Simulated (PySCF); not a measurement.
Cartesian coordinates in Å; atom numbers follow the order of the lines, from 1:
```xyz
29

Si    0.0560    0.0027    0.0359
C     0.0993   -0.0634    1.9140
C    -0.9194    0.3213    2.6932
H     0.9883   -0.4817    2.4073
H    -1.8331    0.7448    2.2592
H    -0.8949    0.2337    3.7858
C     1.8375    0.0762   -0.5564
C     2.2337   -0.3370   -1.7669
H     2.5967    0.5199    0.1037
H     1.5226   -0.7864   -2.4704
H     3.2700   -0.2474   -2.1127
N    -0.9683    1.3342   -0.4092
C    -0.8394    2.6951    0.0678
C     0.1710    3.5394   -0.6977
H    -1.2866    1.2912   -1.3740
H    -1.8272    3.1916    0.0394
H    -0.5570    2.6611    1.1325
H     1.1771    3.0949   -0.6421
H     0.2228    4.5648   -0.2976
H    -0.0987    3.6093   -1.7642
N    -0.6967   -1.3391   -0.7717
C    -0.2050   -2.7003   -0.7915
C    -0.6186   -3.5391    0.4102
H    -1.7126   -1.2945   -0.7605
H    -0.5394   -3.2014   -1.7193
H     0.8949   -2.6673   -0.8551
H    -0.2450   -3.0968    1.3469
H    -0.2309   -4.5676    0.3338
H    -1.7164   -3.6004    0.4901
```

Geometry: PBE0-D3(BJ)/def2-SVP; GIAO absolute shieldings from PySCF, gas phase, non-relativistic, averaged over equivalent atoms.

At PBE0/pcSseg-1 (284 basis functions):
```tsv
atoms	σ (ppm)
Si1	379.3
C2/C7	37.6
C3/C8	40.0
C13/C22	145.1
C14/C23	160.5
H5/H6/H10/H11	24.85
H4/H9	24.96
H16/H17/H25/H26	28.50
H18/H19/H20/H27/H28/H29	30.33
H15/H24	31.29
N12/N21	214.5
```

Q: Predict the values at wB97X-D/pcSseg-1 on the same geometry.

A: 
| atoms | σ at wB97X-D/pcSseg-1 | change |
| --- | --- | --- |
| Si1 | 378.7 | -0.6 |
| C2/C7 | 37.6 | +0.0 |
| C3/C8 | 39.1 | -0.9 |
| C13/C22 | 145.9 | +0.8 |
| C14/C23 | 160.6 | +0.1 |
| H5/H6/H10/H11 | 24.97 | +0.12 |
| H4/H9 | 25.12 | +0.16 |
| H16/H17/H25/H26 | 28.68 | +0.18 |
| H18/H19/H20/H27/H28/H29 | 30.44 | +0.11 |
| H15/H24 | 31.46 | +0.17 |
| N12/N21 | 217.8 | +3.3 |

The largest change is at N12/N21 (nitrogen bonded to C, Si, H). Cost: 284 basis functions. The order of the carbon signals is the same at both levels.

Wall-clock times with 29 atoms in the input: wB97X-D/pcSseg-1 NMR shielding, 61 s; PBE0/pcSseg-1 NMR shielding, 63 s. They ran on 2 threads of Intel Xeon at 2.6 GHz. This isn't a like-for-like benchmark. The hosts were shared with other jobs, which can slow a run.
